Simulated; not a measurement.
The numbers below are computed, except where a source is named.
Db IX, 97 electrons, occupied as [Rn] 5f11 (the NIST ground configuration). Code: a radial shooting solver on a logarithmic mesh with Libxc functionals. Model: scalar-relativistic Kohn-Sham, Wu-Cohen GGA, spin-unpolarised, spherical densities, finite nucleus; Fermi nuclear charge, rms radius 5.96 fm (estimated from 0.836 A^(1/3) + 0.57 fm).

Unscreened Slater integrals over Kohn-Sham orbitals (hartree). Empty in this configuration: 6d.

\begin{tabular}{lr}
integral & value \\ \hline
F0(5f,5f) & 1.0852 \\
F2(5f,5f) & 0.55408 \\
F4(5f,5f) & 0.36873 \\
F6(5f,5f) & 0.27358 \\
F0(5f,6p) & 0.81396 \\
F2(5f,6p) & 0.34508 \\
G2(5f,6p) & 0.17949 \\
G4(5f,6p) & 0.14201 \\
F0(5f,6s) & 0.92870 \\
G3(5f,6s) & 0.25673 \\
F0(5f,5d) & 1.1938 \\
F2(5f,5d) & 0.60095 \\
F4(5f,5d) & 0.39948 \\
G1(5f,5d) & 0.74037 \\
G3(5f,5d) & 0.46418 \\
G5(5f,5d) & 0.33408 \\
F0(5f,6d) & 0.67878 \\
F2(5f,6d) & 0.23530 \\
F4(5f,6d) & 0.12536 \\
G1(5f,6d) & 0.090798 \\
G3(5f,6d) & 0.082051 \\
G5(5f,6d) & 0.066475 \\
F0(6p,6p) & 0.70596 \\
F2(6p,6p) & 0.39088 \\
F0(6p,6s) & 0.76275 \\
G1(6p,6s) & 0.46897 \\
F0(6p,5d) & 0.84998 \\
F2(6p,5d) & 0.29811 \\
G1(6p,5d) & 0.083468 \\
G3(6p,5d) & 0.082328 \\
F0(6p,6d) & 0.61851 \\
F2(6p,6d) & 0.32233 \\
G1(6p,6d) & 0.37033 \\
G3(6p,6d) & 0.23766 \\
F0(6s,6s) & 0.84584 \\
F0(6s,5d) & 0.98529 \\
G2(6s,5d) & 0.17522 \\
F0(6s,6d) & 0.65000 \\
G2(6s,6d) & 0.19598 \\
F0(5d,5d) & 1.3455 \\
F2(5d,5d) & 0.71126 \\
F4(5d,5d) & 0.48714 \\
F0(5d,6d) & 0.69990 \\
F2(5d,6d) & 0.19319 \\
F4(5d,6d) & 0.090428 \\
G0(5d,6d) & 0.036590 \\
G2(5d,6d) & 0.048270 \\
G4(5d,6d) & 0.042177 \\
F0(6d,6d) & 0.56307 \\
F2(6d,6d) & 0.31054 \\
F4(6d,6d) & 0.21384 \\
\end{tabular}

Derived for the open shells (J is the average intra-shell exchange parameter used in DFT+U). 5f: F4/F2 = 0.665, F6/F2 = 0.494, J = (286 F2 + 195 F4 + 250 F6)/6435 = 0.04643 hartree.

Timing: the calculation behind this took 0.19 s (wall time) on one thread (processor not recorded).
